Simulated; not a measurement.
Zn IV, configuration [Ar] 3d9. Method: scalar-relativistic Kohn-Sham, LDA (Slater exchange, Perdew-Zunger correlation), spin-unpolarised, spherical densities, point nucleus; computed with a radial shooting solver on a logarithmic mesh with Libxc functionals.

Radial electron density D(r) = 4 pi r^2 rho(r):

r (bohr)  D(r) (e/bohr)
0.001921         0.8829
0.002501          1.427
0.003256          2.283
0.004274          3.652
0.005566          5.659
0.007306          8.669
0.009513          12.72
0.01239           17.93
0.01626           24.22
0.02117           30.34
0.02757           35.00
0.03618           36.59
0.04712           34.46
0.06135           30.68
0.08053           29.47
0.1049            33.82
0.1376            40.57
0.1792            40.92
0.2334            31.80
0.3063            21.31
0.3989            20.07
0.5194            23.96
0.6817            22.40
0.8877            14.51
1.156             6.707
1.517             2.232
1.976            0.5688
2.593           0.09025
3.377          0.008006
4.397         0.0002952

D(r) has 3 maxima, at r = 0.0353, 0.159, 0.567 bohr, and minima at 0.0749, 0.359 bohr, inside which lie 2.09, 10.91 electrons.

The calculation behind this took 0.09 s of wall time on one thread (processor not recorded).
